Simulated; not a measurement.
Reaction: C2H6Be (SMILES [Be]([CH3])[CH3]) → C2H6Be (parent SMILES [CH3][Be][CH3], triplet)
Each species at its own B3LYP-D3(BJ)/def2-TZVP minimum.

Quantity: adiabatic triplet-singlet gap (electronic), in kcal/mol. Open shells are spin-unrestricted; no spin-orbit coupling. Correlated methods leave the cores frozen. No relativity. CBS(X,Y): correlation extrapolated as X^-3, Hartree-Fock from the larger set. A bracket is a step between two methods taken in the basis named. Double hybrids freeze cores in their MP2 part. The UHF reference of C2H6Be (parent SMILES [CH3][Be][CH3], triplet) is spin-contaminated (<S^2> up to 0.03 over the pure value in the sets run). The spin of C2H6Be (parent SMILES [CH3][Be][CH3], triplet) was assumed, and the state is the lowest solution found for it.

CCSD(T)/CBS(def2-TZVPP,def2-QZVPP) + [CCSDT(Q) - CCSD(T)]/def2-SVP gives 94.5 kcal/mol.

**Question.** What does PBE/def2-TZVPD give here, and how do the other levels compare?

**Answer.** PBE gives 84.9 kcal/mol, 9.6 kcal/mol below it. Differences of the others: r2SCAN/def2-TZVPD -10.6; B3LYP/def2-TZVPD -4.1; PBE0/def2-TZVPD -6.6; wB97M-V/def2-TZVPD 3.6; B2PLYP/def2-TZVPD -2.0; CCSD(T)/CBS(def2-TZVPP,def2-QZVPP) 0.2 kcal/mol.
